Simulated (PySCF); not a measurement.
Cost against size for one kind of job: PySCF, PBE0-D3(BJ)/def2-SVP geometry optimisation, gas phase; work: geometry optimisation from a GFN2-xTB start shaken at random. Hardware: an Arm Neoverse N1 with one thread (shared host). Other jobs ran on the host; a repeat could differ by tens of per cent or more. Peak memory is the resident size of the whole Python process, interpreter and libraries included.

```
  species (SMILES)  atoms  electrons  basis functions  SCF cycles  gradient evaluations  wall time  peak memory
     Cl[CH2][GeH3]      8         60               89          25                     4       16 s     0.36 GiB
[PH3+][BH2-]C1CCC1     18         56              148          45                     7    1.7 min     0.60 GiB
          CCCB(C)P     18         56              148          74                    12    2.8 min     0.59 GiB
        CC(C)(C)BP     18         56              148          49                     8    2.0 min     0.61 GiB
  CC(C)(C)C#CB(O)O     20         68              181          41                     6    2.6 min     0.81 GiB
 C=CC[C@@H]1CCOBO1     20         68              181          68                    10          ?            ?
C=C(C)[C@H]1CCOBO1     20         68              181          64                     9    4.2 min     0.76 GiB
```

Problem. Estimate the withheld figures.

Solution. `C=CC[C@@H]1CCOBO1`: 4.5 min, 0.87 GiB.

Problem. With all rows, how does the wall time grow with the number of basis functions N?

Solution. A straight line through log(time) against log(N) has slope 3.7 between N = 89 and 181, and the rows scatter about it by a factor of about 1.3 (standard error of the fit). This is a fit to these rows, whose iteration counts differ, not the method's formal scaling.
